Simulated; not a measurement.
Values are calculated unless marked as measured or tabulated.
Species: neutral flerovium. Configuration: [Rn] 5f14 6d10 7s2 7p1 6f1 (a chosen configuration; the ground configuration is not known).

Code: a radial shooting solver on a logarithmic mesh with Libxc functionals. Model: Dirac Kohn-Sham, PBEsol, spin-unpolarised, spherical densities, point nucleus; open shells fill j = l - 1/2 first.

Energy parts (hartree):
part                        energy
total                  -49949.7287
kinetic                 75230.2345
electron-nucleus      -142069.9036
Hartree                 17612.0927
exchange-correlation     -722.1523

Orbitals (lengths in bohr, moments of r in powers of bohr):
\begin{tabular}{lrrrr}
orbital & occ. & eigenvalue (hartree) & <r> & small-component weight \\ \hline
1s1/2 & 2 & -7457.031 & 0.009363 & 2.20e-01 \\
2s1/2 & 2 & -1529.908 & 0.03849 & 5.45e-02 \\
2p1/2 & 2 & -1481.350 & 0.02983 & 5.46e-02 \\
2p3/2 & 4 & -1036.650 & 0.04370 & 4.03e-02 \\
3s1/2 & 2 & -411.3458 & 0.1027 & 1.91e-02 \\
3p1/2 & 2 & -390.1642 & 0.09508 & 1.90e-02 \\
3p3/2 & 4 & -282.1877 & 0.1198 & 1.48e-02 \\
3d3/2 & 4 & -253.3042 & 0.1020 & 1.47e-02 \\
3d5/2 & 6 & -235.4690 & 0.1086 & 1.38e-02 \\
4s1/2 & 2 & -118.6536 & 0.2207 & 7.46e-03 \\
4p1/2 & 2 & -108.7397 & 0.2167 & 7.34e-03 \\
4p3/2 & 4 & -77.78971 & 0.2617 & 5.70e-03 \\
4d3/2 & 4 & -63.69047 & 0.2528 & 5.47e-03 \\
4d5/2 & 6 & -58.84433 & 0.2645 & 5.15e-03 \\
4f5/2 & 6 & -40.36134 & 0.2435 & 4.79e-03 \\
4f7/2 & 8 & -38.92719 & 0.2489 & 4.66e-03 \\
5s1/2 & 2 & -31.50743 & 0.4354 & 2.86e-03 \\
5p1/2 & 2 & -27.14239 & 0.4430 & 2.73e-03 \\
5p3/2 & 4 & -18.15551 & 0.5304 & 2.06e-03 \\
5d3/2 & 4 & -12.18504 & 0.5586 & 1.82e-03 \\
5d5/2 & 6 & -10.94282 & 0.5840 & 1.69e-03 \\
6s1/2 & 2 & -6.15579 & 0.8807 & 8.77e-04 \\
6p1/2 & 2 & -4.56998 & 0.9386 & 7.72e-04 \\
5f5/2 & 6 & -3.86201 & 0.6672 & 1.26e-03 \\
5f7/2 & 8 & -3.59143 & 0.6830 & 1.21e-03 \\
6p3/2 & 4 & -2.61761 & 1.168 & 5.09e-04 \\
6d3/2 & 4 & -0.88054 & 1.487 & 3.11e-04 \\
7s1/2 & 2 & -0.73684 & 2.134 & 1.49e-04 \\
6d5/2 & 6 & -0.72182 & 1.598 & 2.68e-04 \\
7p1/2 & 1 & -0.39942 & 2.581 & 9.78e-05 \\
7p3/2 & 0 & -0.21889 & 3.504 & 5.01e-05 \\
6f5/2 & 1 & -0.01572 & 17.45 & 8.66e-07 \\
6f7/2 & 0 & -0.01572 & 17.45 & 8.65e-07 \\
\end{tabular}

The highest occupied level is 6f5/2 at -0.428 eV. The configuration is held as typed, so some empty levels lie below it. Summed over all electrons, <r^2> = 402.2 bohr^2, which gives a Langevin (diamagnetic) susceptibility term of -319 x 10^-6 cm^3/mol.

The calculation behind this needed 0.38 s of wall time on one thread (processor not recorded).
